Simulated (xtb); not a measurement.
xtb was given this input. It sets four unpaired electrons, so p-cresol is in an excited quintet state, not its singlet ground state, at a fixed geometry that isn't relaxed for the quintet:
```
$ xtb mol.xyz --gfn 2 --chrg 0 --uhf 4 --json

# file mol.xyz
16

C     -2.83485466     0.11645217     0.39917449
C     -1.35119902     0.04253937     0.19543320
C     -0.48079655     0.69822704     1.05464705
C      0.88746555     0.65034956     0.85778854
C      1.41233797    -0.06087735    -0.21302987
O      2.75310773    -0.13806513    -0.44684273
C      0.54999479    -0.72197732    -1.08106165
C     -0.81332749    -0.66596930    -0.87292005
H     -3.32025483    -0.78818912     0.04028342
H     -3.07584159     0.25269851     1.45093519
H     -3.24713136     0.96147983    -0.15374877
H     -0.87489984     1.25504510     1.89283045
H      1.55226643     1.16616706     1.53910024
H      3.22889816     0.36194627     0.22698678
H      0.96800090    -1.27300046    -1.90846528
H     -1.47362327    -1.18409113    -1.55337055
```

Question: Estimate the total energy that GFN2-xTB (xtb) returns for this input.

Answer: -22.773972 Ha

Question: Predict the partial charges in atom order from GFN2-xTB.

Answer: C1 -0.11, C2 -0.01, C3 -0.05, C4 -0.06, C5 0.11, O6 -0.36, C7 -0.04, C8 -0.04, H9 0.05, H10 0.05, H11 0.06, H12 0.02, H13 0.02, H14 0.31, H15 0.04, H16 0.03

Question: What is the computed dipole moment (GFN2-xTB)?

Answer: 1.50 D
